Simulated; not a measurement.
Valence configurations of Bh I (all share [Rn]). Method: scalar-relativistic Kohn-Sham, PBE, spin-unpolarised, spherical densities, finite nucleus; Fermi nuclear charge, rms radius 5.97 fm (estimated from 0.836 A^(1/3) + 0.57 fm); computed with a radial shooting solver on a logarithmic mesh with Libxc functionals. Energies are relative to 5f14 6d5 7s2; eigenvalues in eV.

valence           E (eV)    e(5f)    e(6d)   e(7p)    e(7s)
5f14 6d5 7s2       0.000  -36.229   -4.426       -   -7.280
5f14 6d6 7s1       2.987  -35.000   -3.770       -   -6.897
5f14 6d4 7s2 7p1   4.053  -39.787   -7.019  -2.178   -9.200
5f14 6d5 7s1 7p1   6.403  -38.303   -6.206  -2.058   -8.734
5f13.5 6d5.5 7s2  16.531  -39.009   -4.846       -   -7.393
5f13 6d6 7s2      34.245  -41.801   -5.266       -   -7.495
5f13 6d5 7s2 7p1  39.260  -45.565   -8.069  -2.191   -9.534
5f12 6d6 7s2 7p1  79.223  -51.381   -9.105  -2.197   -9.827
5f12 6d5 7s2 7p2  87.049  -55.228  -11.869  -3.135  -11.682
5f12 6d6 7s1 7p2  87.111  -53.357  -10.797  -2.977  -11.114

NIST lists [Rn] 5f14 6d5 7s2 as the ground configuration; this level of theory agrees among the configurations tried. The energies are those of spherical spin-averaged densities, not of single terms.

Timing: 10 timed runs behind this took 0.25 to 0.27 s of wall time each (median 0.26 s), on one thread (processor not recorded).
